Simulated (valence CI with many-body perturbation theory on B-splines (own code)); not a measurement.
## At12+: magnetic and hyperfine properties of the levels

Level of theory: valence CI with perturbative core correlation (CI+MBPT): five valence electrons over a frozen Dirac-Fock core [Xe] 4f14, a basis of 7 s, 7 p, 8 d, 6 f, 4 g, 1 h functions for each j, with the one-electron correlation potential Σ1 (screened to all orders), the two-electron term Σ2, the three-electron term Σ3, Breit, model QED; selected single and double excitations, second order for the rest, scaled by the run's own slope (own B-spline code, finite nucleus).

No measured spectrum was set against this ion. As an estimate, terms of the open shell hold to 2 to 4 % of their energy, and close levels can change places. Among the levels kept, up to 970 cm⁻¹ of a level comes from second order outside the variational space, and about a tenth of that is noise between levels of different J, which matters for small intervals. Excitations out of the core, of the other parity, are not computed and may begin above about 56.7 eV (a cautious bound); beyond it only levels of the ground parity were kept, without lifetimes.

A/g_I is the dipole constant over the nuclear g factor μ/I (μ in nuclear magnetons, uniformly magnetised nucleus), B/Q the quadrupole constant per barn. Both hold the static response of the core; the bare values leave it out. Large factors of s and p1/2 electrons are usually good to 5 to 10 %; those of open d and f shells near neutrality can be off by tens of per cent, and small factors of p3/2, d and f electrons come from cancelling terms and can be off by a factor of two or in sign, in half-filled shells by more. B is blank for J = 1/2, where it vanishes, and for nearly pure S terms. Energies count from the lowest level.

Levels are named by their leading jj configuration (3d3/2^4 stands for four electrons in 3d with j = 3/2), which in mixed levels can hold well under half, so a name can repeat and another be missing. Letters in brackets count levels of one name in rising energy.

```tsv
Level	E (eV)	g	A/g_I (MHz)	A/g_I bare	B/Q (MHz/b)	B/Q bare
(5d3/2^4 5d5/2) J=5/2	0.000	1.596	-1140	1290	2500	2080
(5d3/2^3 5d5/2^2) J=5/2 [a]	3.252	1.229	811	1540	2820	2450
(5d3/2^3 5d5/2^2) J=7/2 [a]	5.259	1.150	1960	2540	5090	4530
(5d3/2^3 5d5/2^2) J=3/2 [a]	5.455	1.250	1890	3050	4060	3610
(5d3/2^3 5d5/2^2) J=11/2	5.695	1.147	2500	3210	-441	-533
(5d3/2^3 5d5/2^2) J=9/2	6.195	1.156	2180	2860	4600	4060
(5d3/2^3 5d5/2^2) J=5/2 [b]	6.390	1.134	2250	2820	811	783
(5d3/2^3 5d5/2^2) J=1/2	6.745	1.786	-3900	-1170		
(5d3/2^3 5d5/2^2) J=7/2 [b]	7.546	1.117	2780	3380	-4330	-3840
(5d3/2^2 5d5/2^3) J=5/2 [a]	8.505	1.228	881	1620	94.4	49.0
(5d3/2^3 5d5/2^2) J=3/2 [b]	9.305	0.790	6070	5610	-4210	-3760
(5d3/2^2 5d5/2^3) J=7/2 [a]	9.386	1.215	1450	2280	-1220	-1100
(5d3/2^2 5d5/2^3) J=11/2	9.693	1.067	2910	3250	174	153
(5d3/2^2 5d5/2^3) J=9/2 [a]	10.033	1.149	2160	2780	-897	-807
(5d3/2^2 5d5/2^3) J=1/2 [a]	10.177	0.673	8210	7640		
(5d3/2^2 5d5/2^3) J=3/2 [a]	10.626	1.201	1870	2720	240	191
(5d3/2^2 5d5/2^3) J=13/2	10.669	1.076	3020	3440	-7.88	-4.03
(5d3/2^2 5d5/2^3) J=5/2 [b]	10.924	1.012	3530	3700	-1100	-921
(5d3/2^2 5d5/2^3) J=9/2 [b]	11.991	1.111	2600	3110	408	377
(5d3/2^2 5d5/2^3) J=7/2 [b]	12.233	0.994	3990	4180	-234	-169
(5d3/2^2 5d5/2^3) J=5/2 [c]	12.411	1.037	3320	3590	1060	902
(5d3/2^2 5d5/2^3) J=3/2 [b]	12.969	0.819	5660	5260	482	462
(5d3/2^2 5d5/2^3) J=1/2 [b]	13.499	1.858	-4370	-1330		
(5d3/2^2 5d5/2^3) J=7/2 [c]	13.535	1.060	3360	3780	697	605
(5d3/2 5d5/2^4) J=5/2 [a]	14.319	1.235	796	1560	-2530	-2240
(5d3/2^2 5d5/2^3) J=9/2 [c]	14.744	1.104	2660	3150	3090	2870
(5d3/2 5d5/2^4) J=7/2 [a]	15.676	1.195	1630	2390	-6560	-5860
(5d3/2 5d5/2^4) J=11/2	16.189	1.070	2980	3350	257	381
(5d3/2 5d5/2^4) J=3/2 [a]	16.306	0.903	3940	3550	-4270	-3820
(5d3/2 5d5/2^4) J=5/2 [b]	17.092	1.134	2150	2680	3000	2770
(5d3/2^2 5d5/2^3) J=3/2 [c]	17.438	1.215	1780	2720	-2650	-2370
(5d3/2 5d5/2^4) J=9/2	17.478	1.112	2500	2980	-7190	-6440
(5d3/2 5d5/2^4) J=5/2 [c]	18.138	1.109	2390	2840	-404	-339
(5d3/2 5d5/2^4) J=7/2 [b]	18.516	0.977	3840	3880	6550	5850
(5d3/2 5d5/2^4) J=1/2	20.161	1.015	283	-467		
(5d3/2 5d5/2^4) J=3/2 [b]	22.521	0.881	5610	5550	6360	5710
(5d5/2^5) J=5/2	22.695	1.164	1760	2360	-6300	-5610
(5d3/2^4 6s) J=1/2	51.590	2.548	148000	140000		
(5d3/2^3 5d5/2 6s) J=3/2 [a]	54.635	1.785	44700	42700	1980	1730
(5d3/2^3 5d5/2 6s) J=1/2	56.050	1.056	-36700	-33800
```

The run behind this took 26 min of wall time on one thread of Intel Xeon at 2.3 GHz. The host was shared, so the time is rough.
